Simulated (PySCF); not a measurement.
C6H11N2, SMILES CC(C)(C)N=CC=[N], doublet, GFN2-xTB optimised geometry.

```
19

C      1.38    -1.80     0.00
C     -0.13    -1.55     0.00
C     -0.78    -2.17    -1.25
C     -0.77    -2.16     1.26
N     -0.52    -0.17     0.00
C      0.23     0.82     0.00
C     -0.37     2.19     0.00
N      0.24     3.24     0.00
H      1.57    -2.87     0.00
H      1.84    -1.37    -0.89
H      1.84    -1.37     0.88
H     -0.62    -3.24    -1.26
H     -0.34    -1.74    -2.15
H     -1.84    -1.97    -1.26
H     -0.32    -1.73     2.15
H     -0.61    -3.24     1.27
H     -1.83    -1.96     1.27
H      1.32     0.82     0.00
H     -1.47     2.13     0.00
```

Density from unrestricted PBE0/def2-SVP in PySCF 2.14.0 at that geometry.

Minimum of the electron density along straight lines between bonded atoms, close to the bond critical point (lines longer than 1.1 times the sum of covalent radii, or with two minima, are not listed):

```tsv
bond	length / Å	ρ at the minimum / e bohr⁻³	∇²ρ there / e bohr⁻⁵	position (fraction from the first atom)
C1–C2	1.532	0.245	-0.56	0.50
C2–C3	1.534	0.242	-0.55	0.51
C2–C4	1.534	0.242	-0.55	0.51
C2–N5	1.438	0.275	[?]	0.38
N5–C6	1.248	[?]	-0.54	0.66
C6–C7	1.491	0.258	-0.61	0.50
C7–N8	1.222	0.428	[?]	0.34
C1–H9	1.087	0.276	-1.01	0.62
C1–H10	1.088	0.276	-1.00	0.62
C1–H11	1.088	0.276	-1.00	0.62
C3–H12	1.087	0.277	-1.01	0.62
C3–H13	1.088	0.277	-1.01	0.62
C3–H14	1.086	0.278	-1.03	0.63
C4–H15	1.088	0.277	-1.01	0.62
C4–H16	1.087	0.277	-1.01	0.62
C4–H17	1.086	0.278	-1.03	0.63
C6–H18	1.091	0.281	-1.07	0.64
C7–H19	1.098	0.270	-1.01	0.64
```

Task: What belongs in the gaps?

Result: 
- C2–N5, ∇²ρ there / e bohr⁻⁵: -0.79
- N5–C6, ρ at the minimum / e bohr⁻³: 0.395
- C7–N8, ∇²ρ there / e bohr⁻⁵: -0.43
